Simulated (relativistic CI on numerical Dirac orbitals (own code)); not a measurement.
## Electric-dipole transitions in Bk46+

These numbers are calculated, not measured: Dirac-Coulomb-Breit CI, separate exchange-only KLI orbitals for each configuration, QED by a radiative potential, unscaled Slater integrals (own radial code, finite nucleus).

Configurations in the expansion (outside the closed core [Ar] 3d10 4p6 4d10): 4s²4f⁵, 4s²4f⁴5s, 4s²4f⁴5p, 4s²4f³5s², 4s4f⁶, 4s²4f³5s5p, 4s²4f³5p², 4s²4f⁴6s. Levels of other configurations are missing.

| λ vac (nm) | Lower | Upper | A (s⁻¹) | E lower (eV) | E upper (eV) |
| --- | --- | --- | --- | --- | --- |
| 3.0672 | 4s²4f⁵ ⁶H°9/2 [15] | 4s²4f⁴5s ⁶I7/2 [199] | 3.32e+05 | 33.256 | 437.487 |
| 3.0913 | 4s²4f⁵ ²G°7/2 [22] | 4s²4f⁴5s ⁶I7/2 [199] | 1.31e+05 | 36.417 | 437.487 |
| 3.1039 | 4s²4f⁵ ⁶F°9/2 [26] | 4s²4f⁴5s ⁴I9/2 [200] | 9.37e+04 | 39.675 | 439.127 |
| 3.1222 | 4s²4f⁵ ⁴H°9/2 [29] | 4s²4f⁴5s ⁶I7/2 [199] | 2.23e+06 | 40.384 | 437.487 |
| 3.1336 | 4s²4f⁵ ⁴F°9/2 [38] | 4s²4f⁴5s ⁴I9/2 [200] | 2.18e+04 | 43.462 | 439.127 |
| 3.1850 | 4s²4f⁵ ⁴F°9/2 [47] | 4s²4f⁴5s ⁶I7/2 [199] | 5.51e+04 | 48.211 | 437.487 |
| 3.1899 | 4s²4f⁵ ⁴G°7/2 [49] | 4s²4f⁴5s ⁶I7/2 [199] | 1.91e+05 | 48.805 | 437.487 |
| 3.2212 | 4s²4f⁵ ⁴G°9/2 [56] | 4s²4f⁴5s ⁶I7/2 [199] | 3.95e+05 | 52.587 | 437.487 |
| 3.2370 | 4s²4f⁵ ²G°9/2 [62] | 4s²4f⁴5s ⁴I9/2 [200] | 1.37e+04 | 56.108 | 439.127 |
| 3.2668 | 4s²4f⁵ ⁴H°11/2 [75] | 4s²4f⁴5s ⁴I9/2 [200] | 2.70e+04 | 59.597 | 439.127 |
| 3.3301 | 4s²4f⁵ ⁴F°7/2 [97] | 4s²4f⁴5s ⁶I7/2 [199] | 1.35e+05 | 65.170 | 437.487 |
| 3.3618 | 4s²4f⁵ ²H°9/2 [109] | 4s²4f⁴5s ⁶I7/2 [199] | 1.98e+05 | 68.687 | 437.487 |
| 3.3950 | 4s²4f⁵ ²G°9/2 [118] | 4s²4f⁴5s ⁶I7/2 [199] | 2.75e+04 | 72.288 | 437.487 |
| 3.4032 | 4s²4f⁵ ⁴H°11/2 [126] | 4s²4f⁴5s ⁴I9/2 [200] | 1.03e+04 | 74.809 | 439.127 |
| 3.4342 | 4s²4f⁵ ⁴G°7/2 [131] | 4s²4f⁴5s ⁶I7/2 [199] | 1.59e+04 | 76.463 | 437.487 |
| 3.4545 | 4s²4f⁵ ²H°9/2 [136] | 4s²4f⁴5s ⁶I7/2 [199] | 1.15e+04 | 78.585 | 437.487 |
| 3.5339 | 4s²4f⁵ ²H°11/2 [161] | 4s²4f⁴5s ⁴I9/2 [200] | 1.70e+04 | 88.287 | 439.127 |
| 3.5632 | 4s²4f⁵ ²F°5/2 [165] | 4s²4f⁴5s ⁶I7/2 [199] | 9.56e+04 | 89.525 | 437.487 |
| 3.5695 | 4s²4f⁵ ²H°11/2 [170] | 4s²4f⁴5s ⁴I9/2 [200] | 1.97e+04 | 91.783 | 439.127 |
| 3.6751 | 4s²4f⁵ ²F°5/2 [182] | 4s²4f⁴5s ⁶I7/2 [199] | 3.79e+04 | 100.127 | 437.487 |

Terms are leading LS components. Brackets give the number of a level in order of energy, since labels repeat. The list gives strong lines, with weight on those to low levels, without lines whose two gauges differ by over a factor of 2.5, among the lowest 200 of 2907 levels, so that lines to higher ones, which can be the strongest, are missing. Levels whose partners in the same complex of configurations lie outside the list can be far off, and so can their lines. Rates are taken at the computed energies, electric ones in the length gauge.

At this charge energies of transitions that change n are usually good to better than 1 %, and those within a shell (Δn = 0) to a few per cent.

LS names give the leading component of a level, which can be under half, so a name can repeat, a term be missing and a line seem to break the LS rules.

Time and hardware: the run behind this took 1.3 s on one thread (processor not recorded).
